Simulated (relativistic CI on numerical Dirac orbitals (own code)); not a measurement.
# Inner-shell lines of Rf XCIV

Method of calculation: Dirac-Coulomb-Breit CI, orbitals from a KLI potential per configuration, a model potential for QED, valence Slater integrals scaled by 0.85 (own radial code, finite nucleus).

CI space (outside the closed core 1s2 2p6): 2s2 3s, 2s 3s 3p, 2s 3s 4p, 2s2 3p, 2s 3p 4p, 2s 3p2. Levels of other configurations are missing.

The table holds the strongest lines. The upper levels have an inner-shell vacancy. Auger decay, open to those above the ionisation limit, is not computed, and radiative decays to configurations outside the model are missing too. Absolute energies can be off by a few tenths of a per cent, and at this charge the scaling can make term splittings too narrow, so close lines can change order. LS names give the leading component, which can be well under half, for lower levels too. Brackets number the levels in order of energy.

| λ (Å) | Upper | Lower | A (s⁻¹) | gA (s⁻¹) |
| --- | --- | --- | --- | --- |
| 0.506637 | 2s 3s 3p 4P°_3/2 [5] | 2s2 3s 2S_1/2 [1] | 2.18e+15 | 8.72e+15 |
| 0.506426 | 2s 3p2 4P_3/2 [12] | 2s2 3p 2P°_3/2 [3] | 1.39e+15 | 5.56e+15 |
| 0.506402 | 2s 3p2 4P_1/2 [7] | 2s2 3p 2P°_1/2 [2] | 3.44e+15 | 6.89e+15 |
| 0.506262 | 2s 3p2 2P_1/2 [13] | 2s2 3p 2P°_3/2 [3] | 2.30e+15 | 4.59e+15 |
| 0.506244 | 2s 3p2 2D_5/2 [14] | 2s2 3p 2P°_3/2 [3] | 2.27e+15 | 1.36e+16 |
| 0.505991 | 2s 3p2 2D_3/2 [15] | 2s2 3p 2P°_3/2 [3] | 9.16e+14 | 3.66e+15 |
| 0.505451 | 2s 3s 3p 2P°_1/2 [6] | 2s2 3s 2S_1/2 [1] | 1.50e+15 | 2.99e+15 |
| 0.467338 | 2s 3p2 2P_1/2 [13] | 2s2 3p 2P°_1/2 [2] | 1.62e+15 | 3.24e+15 |
| 0.467205 | 2s 3s 3p 2P°_3/2 [9] | 2s2 3s 2S_1/2 [1] | 1.45e+15 | 5.80e+15 |
| 0.467108 | 2s 3p2 2D_3/2 [15] | 2s2 3p 2P°_1/2 [2] | 1.52e+15 | 6.09e+15 |
| 0.467006 | 2s 3p2 4P_5/2 [16] | 2s2 3p 2P°_3/2 [3] | 4.12e+14 | 2.47e+15 |
| 0.466783 | 2s 3p2 2P_3/2 [17] | 2s2 3p 2P°_3/2 [3] | 2.41e+15 | 9.62e+15 |
| 0.466669 | 2s 3s 3p 2P°_1/2 [10] | 2s2 3s 2S_1/2 [1] | 1.45e+15 | 2.90e+15 |
| 0.466405 | 2s 3p2 2S_1/2 [18] | 2s2 3p 2P°_3/2 [3] | 1.21e+15 | 2.42e+15 |
| 0.386466 | 2s 3p 4p 4D_3/2 [22] | 2s2 3p 2P°_1/2 [2] | 8.16e+14 | 3.26e+15 |
| 0.386129 | 2s 3s 4p 4P°_3/2 [19] | 2s2 3s 2S_1/2 [1] | 8.75e+14 | 3.50e+15 |
| 0.385956 | 2s 3p 4p 2D_5/2 [34] | 2s2 3p 2P°_3/2 [3] | 8.48e+14 | 5.09e+15 |
| 0.376425 | 2s 3p 4p 2D_3/2 [32] | 2s2 3p 2P°_1/2 [2] | 6.24e+14 | 2.50e+15 |
| 0.376284 | 2s 3s 4p 2P°_3/2 [26] | 2s2 3s 2S_1/2 [1] | 5.25e+14 | 2.10e+15 |
| 0.376129 | 2s 3p 4p 2D_5/2 [40] | 2s2 3p 2P°_3/2 [3] | 7.82e+14 | 4.69e+15 |

Cost: the run behind this took 0.34 s of wall time on one thread (processor not recorded).
